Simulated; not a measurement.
PBE exchange is replaced step by step with exact exchange (0 % is PBE, 25 % PBE0; no dispersion term), basis def2-SVP. System: TiMe3 (C₃H₉Ti). The state is a doublet with charge 0. Geometry: PBE-D4/def2-SVP.

Geometry of the doublet:

```xyz
13

Ti    0.311    0.282   -0.151
C     1.329   -1.524   -0.094
H     0.897   -2.275   -0.790
H     1.375   -1.954    0.929
H     2.373   -1.297   -0.427
C    -0.169    1.092    1.697
H    -1.235    1.396    1.764
H     0.464    2.008    1.802
H     0.072    0.404    2.535
C    -1.165    0.429   -1.601
H    -2.116    0.836   -1.195
H    -1.364   -0.542   -2.103
H    -0.773    1.146   -2.364
```

No other spin state of charge 0 was run.

HOMO and LUMO are taken over both spins.

| exact exchange (%) | HOMO (eV) | LUMO (eV) | gap (eV) | ⟨S²⟩ |
| --- | --- | --- | --- | --- |
| 0 | -3.78 | -2.54 | 1.25 | 0.755 |
| 10 | -4.46 | -1.94 | 2.52 | 0.757 |
| 15 | -4.81 | -1.64 | 3.17 | 0.757 |
| 25 | -5.54 | -1.06 | 4.48 | 0.759 |
| 40 | -6.68 | -0.56 | 6.12 | 0.761 |

Cost: 5 timed runs behind this (inputs of 13 atoms) needed 2.3 to 3.3 s of wall time each (median 2.8 s), on 4 threads of Arm Neoverse V1. Of these: PBE-D4/def2-SVP single point, 2.3 s. The hosts were shared, and the program was a development build.
